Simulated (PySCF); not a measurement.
## Computed properties of In(H)2(OH)(OH2) (H₅InO₂), SMILES O.[InH2][OH] (of its parts, which are bonded in the computed structure), neutral, multiplicity 1

In(H)2(OH)(OH2) (H₅InO₂), SMILES O.[OH][InH2] (of its parts, which are bonded in the computed structure), neutral, multiplicity 1. Coordinates come from a B3LYP-D3(BJ)/def2-SVP optimisation. The def2 effective core potentials stand for the cores of In; spin–orbit coupling is left out. Other conformers were not sampled. All values are computed for the isolated molecule unless a solvent is named; none is compared with measurement here.

**Structure.** All 18 harmonic modes at B3LYP-D3(BJ)/def2-SVP (PySCF) are real, so it is a minimum.

**Vibrations.** The strongest infrared lines (harmonic, unscaled, degenerate partners summed) lie at 3086 cm⁻¹ (470 km/mol, H 94 %), 1061 cm⁻¹ (296 km/mol, H 95 %), 1804 cm⁻¹ (266 km/mol, H 99 %). The softest mode is at 247 cm⁻¹ and the zero-point energy is 31.5 kcal/mol.

**Electronic structure.** B3LYP/def2-TZVPD (PySCF) places the frontier levels at -7.74 and -1.04 eV, a gap of 6.70 eV, and gives a dipole moment of 0.72 D and a mean polarisability of 54.0 bohr³.

**Excitations.** TDA-ωB97X/def2-SVPD (PySCF) has S1 at 6.33 eV (196 nm, f = 0.010, weak); the most intense of the 10 singlets computed lies at 8.04 eV (f = 0.28). T1 (TDA) is at 6.00 eV, 0.33 eV under S1. No vertical singlet excitation falls in the visible range (under 3.1 eV).
